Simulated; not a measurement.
`F[SiH2][SiH](F)S` + H–F → `F[SiH](F)S` + `F[SiH3]` at 700 K and 1 bar (cleavage of the Si–Si bond).

Calculated with an electronic-structure code (gas phase, PBE0-D4/def2-TZVP geometries, no zero-point term in ΔE). CBS: MP2 limit from def2 TZ/QZ plus the TZ coupled-cluster correction, frozen cores. This one scheme is used for every species. One conformer a species, not always the lowest.

```csv
species,CCSD(T)/CBS energy (Eh),H − E (kJ/mol),S (J/(mol·K))
`F[SiH2][SiH](F)S`,-1178.07420,192.0,494.4
H–F,-100.39570,45.2,198.5
`F[SiH](F)S`,-887.80771,120.0,395.4
`F[SiH3]`,-390.72345,108.4,291.4
```

H − E and S are ideal-gas, rigid-rotor, harmonic terms from PBE0-D4/def2-TZVP, for one conformer and one mirror image of each species. 1 Eh = 2625.50 kJ/mol, R = 8.31446 J/(mol·K).

Q: By hand: ΔE, ΔH, ΔS and ΔG.

A: ΔE = (-887.80771) + (-390.72345) − (-1178.07420) − (-100.39570) = -0.06126 Eh = -160.8 kJ/mol. Δ(H − E) = 120.0 + 108.4 − 192.0 − 45.2 = -8.8, so ΔH = -169.6 kJ/mol. ΔS = 395.4 + 291.4 − 494.4 − 198.5 = -6.1 J/(mol·K). ΔG = -169.6 − 700 × (-6.1)/1000 = -165.3 kJ/mol.

Q: By hand: the equilibrium constant, and the temperature at which ΔG would vanish if ΔH and ΔS stayed fixed.

A: log₁₀ K = −ΔG/(RT ln 10) = 12.3. ΔG = 0 at ΔH/ΔS = 27803 K, far beyond where these terms or the molecules hold.

The number of gas molecules stays the same, so ΔS is small and ΔH decides. A doubt of 5 kJ/mol in ΔE shifts log₁₀ K by 0.4 here. Other conformers and mirror images would add mixing entropy, several J/(mol·K) or more a flexible species. Modes under 60 cm⁻¹, often nearly free rotors, make the harmonic entropy too high. These are equilibria of isolated gas molecules and say nothing of rates. Largest T1 diagnostic: 0.012 (customary marks: 0.02 for closed shells, 0.045 for open ones).

Wall times of runs on species here (2 to 9 atoms): PBE0-D4/def2-TZVP relaxation (4 runs), 0.76 to 38 s each; PBE0-D4/def2-TZVP vibrational analysis (4 runs), 1.2 s to 2.1 min each. They ran on 2 to 4 threads of Arm Neoverse V1 (where recorded). Some hosts were shared, and the program was a development build.
